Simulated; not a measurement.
Question: Name a neutral molecule of B, C, N, Si and H with HOMO energy (PBE/def2-TZVPP) between -6.40 and -6.10 eV and size of the dipole moment (PBE/def2-TZVPP) between 2.05 and 2.35 D (PBE0-D4/def2-TZVP geometry).

Answer: `BC1=NC([SiH3])C1` (-6.19 eV, 2.32 D); `C=C[SiH2]BN` (-6.15 eV, 2.22 D); `C=CB(N)[SiH3]` (-6.33 eV, 2.31 D); `C[SiH]([SiH3])BN` (-6.19 eV, 2.32 D). Other molecules can fit too; these were computed, each in one conformer that needn't be the lowest.

Wall times of runs on species here: PBE0-D4/def2-TZVP relaxation (4 runs), 20 to 70 s each. They ran on 4 threads of various Arm Neoverse and Intel Xeon processors. Shared hosts; development build.
